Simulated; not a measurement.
The lawrencium ion Lr2+, configuration [Xe] 4f14 5d10 5f14 6s1.75 6p6 7s1.25 (fractional occupations, a model configuration). Calculated with a radial shooting solver on a logarithmic mesh with Libxc functionals: Dirac Kohn-Sham, PBEsol, spin-unpolarised, spherical densities, finite nucleus; Fermi nuclear charge, rms radius 5.95 fm (estimated from 0.836 A^(1/3) + 0.57 fm).

Spin-orbit splittings of the eigenvalues, e(l+1/2) - e(l-1/2), with zeta = 2 splitting/(2l+1) and mean radii in bohr:

| shell | occ. | splitting (eV) | zeta (eV) | <r> j=l-1/2 | <r> j=l+1/2 |
|---|---|---|---|---|---|
| 2p | 6 | 6827 | 4551 | 0.03733 | 0.04918 |
| 3p | 6 | 1619 | 1079 | 0.1149 | 0.1361 |
| 3d | 10 | 303.5 | 121.4 | 0.1165 | 0.1225 |
| 4p | 6 | 445.2 | 296.8 | 0.2620 | 0.3019 |
| 4d | 10 | ? | ? | 0.2947 | 0.3059 |
| 4f | 14 | 21.93 | 6.266 | 0.2873 | 0.2926 |
| 5p | 6 | 118.5 | 79.02 | 0.5498 | 0.6330 |
| 5d | 10 | 17.34 | 6.937 | 0.6868 | 0.7147 |
| 5f | 14 | 2.680 | 0.7656 | 0.9680 | 1.000 |
| 6p | 6 | 18.83 | 12.55 | 1.294 | 1.563 |
| 6d | 0 | 1.136 | 0.4545 | 2.291 | 2.425 |
| 7p | 0 | 2.281 | 1.521 | 3.493 | 4.066 |

Estimate the 4d splitting.

Answer. 77.59 eV (zeta = 31.04 eV).

The calculation behind this took 0.18 s of wall time on one thread (processor not recorded).
